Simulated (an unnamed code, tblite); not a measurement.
Removing an electron: InCl2Me (CH3Cl2In). The state is a singlet with charge 0. Geometry: r2SCAN-D4/def2-SVP. The unnamed code, gas phase; energy differences of separate SCF runs; the oxidised species was run as a doublet alone.

```xyz
7

In    0.489    0.755    0.430
Cl    0.937    2.813   -0.617
Cl    1.323    0.716    2.629
C    -0.552   -0.873   -0.497
H    -1.630   -0.702   -0.369
H    -0.262   -1.814   -0.010
H    -0.305   -0.895   -1.567
```

In the def2 sets In takes a core potential; there is no spin–orbit coupling. The xTB rows come from tblite.

```json
{"level": "GFN1-xTB", "−HOMO (eV)": "12.05", "vertical IE (eV)": "14.38", "−LUMO (eV)": "7.31", "HOMO–LUMO gap (eV)": "4.73"}
{"level": "GFN2-xTB", "−HOMO (eV)": "11.46", "vertical IE (eV)": "14.20", "−LUMO (eV)": "8.10", "HOMO–LUMO gap (eV)": "3.36"}
{"level": "PBE-D4/def2-TZVP", "−HOMO (eV)": "7.24", "vertical IE (eV)": "10.00", "−LUMO (eV)": "2.69", "HOMO–LUMO gap (eV)": "4.55"}
{"level": "r2SCAN-D4/def2-TZVP", "−HOMO (eV)": "7.56", "vertical IE (eV)": "10.20", "−LUMO (eV)": "2.46", "HOMO–LUMO gap (eV)": "5.10"}
{"level": "PBE0-D4/def2-TZVP", "−HOMO (eV)": "8.53", "vertical IE (eV)": "10.43", "−LUMO (eV)": "1.82", "HOMO–LUMO gap (eV)": "6.72"}
```

 Raw xTB energy differences between charge states are shifted by several eV; the methods need an empirical correction for them.

Time and hardware (inputs of 7 atoms, wall time on Arm Neoverse V2): r2SCAN-D4/def2-TZVP single point in the unnamed code (2 runs), 2.8 to 6 s each on 4 threads. The hosts were shared with other jobs. The unnamed code was a development build.
